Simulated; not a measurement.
# One step, several reactants

1,2-elimination: in every member these bonds form or tighten: H–N; these break or loosen: H–N, N–Si. Only the spectator groups change.

Gas-phase electronic energies, without zero-point energy, by CCSD(T) at an estimated basis limit (MP2 extrapolated from triple and quadruple zeta, plus CCSD(T) − MP2 in triple zeta); the program, def2-TZVPP and QZVPP, frozen cores, on PBE0-D4/def2-TZVP structures. Extrapolation: Hartree–Fock as exp(−7.88 √X), correlation as X^−2.97. All energies, in eV, count from the reactant; the end structure is reached by relaxing down from the saddle. Brackets give SMILES, or, where every atom is bracketed, only which atoms are joined. Steps whose reference was doubtful or whose search ended elsewhere are left out.

| reactants | products | saddle | end structure | saddle by PBE-D4/TZ |
| --- | --- | --- | --- | --- |
| SiN₂H₄Cl₂ ([NH2][Si]([NH2])([Cl])[Cl]) | SiNHCl₂ ([NH][Si]([Cl])[Cl]) + NH₃, still joined by a dative N–Si bond | 2.334 | 1.898 | 2.009 |
| SiN₂H₅Cl ([NH2][SiH]([NH2])[Cl]) | SiNH₂Cl ([NH][SiH][Cl]) + NH₃, still joined by a dative N–Si bond | 2.294 | 1.931 | 1.971 |
| CH₈N₂Si ([CH3][NH][SiH2][NH2]) | SiNH₃ ([NH][SiH2]) + CH₅N ([CH3][NH2]), still joined by a dative N–Si bond | ? | 1.864 | 1.922 |
| CH₈N₂Si ([CH3][SiH]([NH2])[NH2]) | CH₅NSi ([CH3][SiH][NH]) + NH₃, still joined by a dative N–Si bond | 2.291 | 2.042 | 1.984 |

(1) What is the height of the saddle for CH₈N₂Si ([CH3][NH][SiH2][NH2])? (To be estimated.)

(2) How do the PBE-D4 saddles lie against the coupled-cluster estimate?

The T1 diagnostic stays at or below 0.013.

For scale, one of the runs: CCSD(T)/def2-TZVPP, 247 basis functions (an equivalent command: `dft run in.yaml --threads 4`). Hardware: 4 CPU threads, shared host. Wall time 100 s; peak host memory 5.1 GiB.

## Answers

(1) By the calculation: 2.197 eV relative to the reactant, the lowest of the series.

(2) All lower, by 0.274 to 0.326 eV.

Hardware used for the timed runs behind this: 4 threads of various AMD EPYC, Arm Neoverse and Intel Xeon processors (where recorded). Some machines were shared with other jobs. The program was a development build.
